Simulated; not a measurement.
All-electron atom: Hs IV in [Rn] 5f14 6d4 7s1. All-electron calculation, Dirac Kohn-Sham, BLYP, spin-unpolarised, spherical densities, finite nucleus; open shells fill j = l - 1/2 first; Fermi nuclear charge, rms radius 5.97 fm (estimated from 0.836 A^(1/3) + 0.57 fm). Program: a radial shooting solver on a logarithmic mesh with Libxc functionals.

Radial electron density D(r) = 4 pi r^2 rho(r):

| r (bohr) | D(r) (e/bohr) |
|---|---|
| 0.0006342 | 35.33 |
| 0.0008664 | 50.17 |
| 0.001184 | 69.58 |
| 0.001617 | 93.76 |
| 0.002209 | 121.8 |
| 0.003018 | 150.7 |
| 0.004123 | 175.3 |
| 0.005632 | 188.3 |
| 0.007695 | 185.0 |
| 0.01051 | 169.6 |
| 0.01436 | 159.7 |
| 0.01962 | 175.3 |
| 0.0268 | 207.7 |
| 0.03662 | 214.0 |
| 0.05003 | 185.2 |
| 0.06834 | 188.8 |
| 0.09337 | 219.2 |
| 0.1276 | 178.2 |
| 0.1743 | 151.1 |
| 0.2381 | 167.0 |
| 0.3252 | 101.6 |
| 0.4443 | 66.05 |
| 0.607 | 62.51 |
| 0.8293 | 38.39 |
| 1.133 | 20.33 |
| 1.548 | 9.264 |
| 2.114 | 3.404 |
| 2.889 | 0.9258 |
| 3.946 | 0.1245 |
| 5.391 | 0.004964 |

D(r) has 5 maxima, at r = 0.00620, 0.0327, 0.0941, 0.223, 0.513 bohr, and minima at 0.0142, 0.0578, 0.162, 0.448 bohr, inside which lie 2.20, 10.66, 30.23, 63.73 electrons.

Cost: the calculation behind this took 0.21 s of wall time on one thread (processor not recorded).
